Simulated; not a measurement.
A set of 12 reactions (isomerisation), with CCSD(T)/CBS values in kJ/mol:

```csv
reaction,ΔE
`C#CC(F)[SiH3]` → `F[SiH]1C=CC1`,-334.6
`[NH2][GaH][AsH2]` → `N[AsH][GaH2]`,114.1
`BO[SiH2][SiH2]O` → `OBO[SiH2][SiH3]`,-68.6
`CO[SiH2]CCl` → `OC(Cl)C[SiH3]`,90.1
`C=[C](O)[GaH][CH3]` → `[CH3][Ga]([CH3])[CH]=O`,-19.4
`O/C([SiH3])=C/S` → `CSC1O[SiH2]1`,-34.5
`COC(C)N` → `CCNCO`,1.7
`COC(C)N` → `CNC(C)O`,-10.6
`F[C@H]1CC(F)(F)[C@H](F)C1(F)F` → `F[C@@H]1[C@@H](F)CC(F)(F)C1(F)F`,4.1
`C#CC(F)[SiH3]` → `F/C=C1/C[SiH2]1`,-20.5
`C/C=N\[SiH2]C` → `C=CCN[SiH3]`,62.1
`F[SiH2]N[SiH2]F` → `F[SiH](F)N[SiH3]`,-6.0
```

Program: an electronic-structure code. Geometries: PBE0-D4/def2-TZVP. ΔE: electronic, gas phase. CBS: MP2 limit from def2 TZ/QZ plus the TZ coupled-cluster correction, frozen cores. Double bonds are as drawn, so ΔE can hold a change between cis and trans. DFT in def2-TZVPP. B3LYP here is the variant with VWN-RPA as its local correlation; programs differ in this. For As, Ga outer-core shells are correlated without core-valence functions, which leaves a few kJ/mol of doubt a bond. Scalar relativity is left out up to krypton. Each species was taken in one conformer, which may not be the lowest.

Problem. Give the mean, mean absolute and largest difference (level minus CCSD(T)/CBS, kJ/mol) for: r2SCAN-D4, PBE0-D4, B3LYP-D4, r2SCAN, B3LYP, HF/def2-TZVPP, MP2/def2-TZVPP, CCSD/def2-TZVPP, CCSD(T)/def2-TZVPP, HF/def2-QZVPP, MP2/def2-QZVPP, HF/CBS(def2), MP2/CBS(def2), CCSD/CBS(def2). (An estimate is asked.)

Solution. The calculation gave: 
```tsv
level	mean	mean absolute	largest
r2SCAN-D4	-2.6	6.0	-24.5
PBE0-D4	-4.6	6.5	-29.2
B3LYP-D4	2.4	5.3	19.0
r2SCAN	-2.6	6.0	-24.6
B3LYP	2.4	5.5	20.8
HF/def2-TZVPP	7.0	9.1	25.8
MP2/def2-TZVPP	-0.8	1.8	-6.3
CCSD/def2-TZVPP	0.8	2.4	5.9
CCSD(T)/def2-TZVPP	0.2	2.2	6.1
HF/def2-QZVPP	6.8	8.9	25.2
MP2/def2-QZVPP	-1.0	2.7	-10.1
HF/CBS(def2)	6.8	8.9	25.2
MP2/CBS(def2)	-1.0	3.2	-11.5
CCSD/CBS(def2)	0.5	1.2	4.3
```

The largest T1 diagnostic in the set is 0.014, for `[CH3][Ga]([CH3])[CH]=O` (customary mark 0.02).

CCSD(T)/CBS is a level of theory with its own doubt, and the functionals carry their triple-zeta basis error, so these figures describe this set and don't rank the functionals.

Wall-clock times of runs on species here (8 to 15 atoms): PBE0-D4/def2-TZVPP single point (22 runs), 1.2 to 6.5 s each on 4 threads, plus one NVIDIA H100 GPU for 2 of the runs; r2SCAN-D4/def2-TZVPP single point (22 runs), 1.6 to 6.5 s each on 4 threads, plus one NVIDIA H100 GPU for 2 of the runs; PBE0-D4/def2-TZVP relaxation (22 runs), 17 s to 3.5 min each on 4 threads, plus one NVIDIA H100 GPU for 2 of the runs; PBE0-D4/def2-TZVP vibrational analysis (16 runs), 46 s to 4.2 min each on 4 threads, plus one NVIDIA H100 GPU for 2 of the runs. They ran on various AMD EPYC, Arm Neoverse and Intel Xeon processors (where recorded). Some hosts and some GPUs were shared, and the program was a development build.
